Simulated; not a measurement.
CH7NSSi2 (`N[SiH]1[SiH2]CS1`). Total charge 0; spin multiplicity 1. All single points use the PBE0-D4/def2-TZVP geometry. It is one conformer, not always the lowest.

```xyz
12

N     0.665   -0.054    2.348
Si    0.632    0.488    0.733
Si    0.182   -0.938   -1.045
C    -1.058    0.401   -1.572
S    -1.236    1.324    0.006
H     1.163    0.448    3.062
H    -0.032   -0.675    2.724
H     1.776    1.436    0.640
H    -0.555   -2.150   -0.586
H     1.169   -1.365   -2.080
H    -0.675    1.063   -2.350
H    -2.033    0.023   -1.881
```

Q: What is the dipole moment at ωB97M-V/def2-TZVPP? (Estimate.)

A: The calculation gave: 1.34 D, with components (0.70, -0.85, 0.77) D in this frame, pointing from negative to positive charge.

Q: And with PBE, r2SCAN, B3LYP? (Best estimate.)

A: the program gave: PBE 1.24 D, r2SCAN 1.28 D, B3LYP 1.31 D.

Q: Give the Mulliken charges with ωB97M-V, PBE, B3LYP in def2-TZVPP. (An estimate is asked.)

A: the program gave:
```json
{"atom": "N1", "ωB97M-V": "-0.36", "PBE": "-0.38", "B3LYP": "-0.40"}
{"atom": "Si2", "ωB97M-V": "0.30", "PBE": "0.30", "B3LYP": "0.37"}
{"atom": "Si3", "ωB97M-V": "0.12", "PBE": "0.12", "B3LYP": "0.19"}
{"atom": "C4", "ωB97M-V": "-0.31", "PBE": "-0.19", "B3LYP": "-0.23"}
{"atom": "S5", "ωB97M-V": "-0.18", "PBE": "-0.21", "B3LYP": "-0.23"}
{"atom": "H6", "ωB97M-V": "0.12", "PBE": "0.16", "B3LYP": "0.14"}
{"atom": "H7", "ωB97M-V": "0.12", "PBE": "0.16", "B3LYP": "0.14"}
{"atom": "H8", "ωB97M-V": "-0.04", "PBE": "-0.07", "B3LYP": "-0.08"}
{"atom": "H9", "ωB97M-V": "-0.02", "PBE": "-0.05", "B3LYP": "-0.07"}
{"atom": "H10", "ωB97M-V": "-0.03", "PBE": "-0.07", "B3LYP": "-0.08"}
{"atom": "H11", "ωB97M-V": "0.15", "PBE": "0.12", "B3LYP": "0.12"}
{"atom": "H12", "ωB97M-V": "0.14", "PBE": "0.11", "B3LYP": "0.11"}
```

B3LYP here is the variant with VWN-RPA as its local correlation; programs differ in this.

Wall-clock times of runs on this molecule (12 atoms): PBE0-D4/def2-TZVPP single point, 3.7 s; wB97M-V/def2-TZVPP single point, 14 s; PBE0-D4/def2-TZVP relaxation, 32 s. They ran on 4 threads of Arm Neoverse V2. The hosts were shared, and the program was a development build.
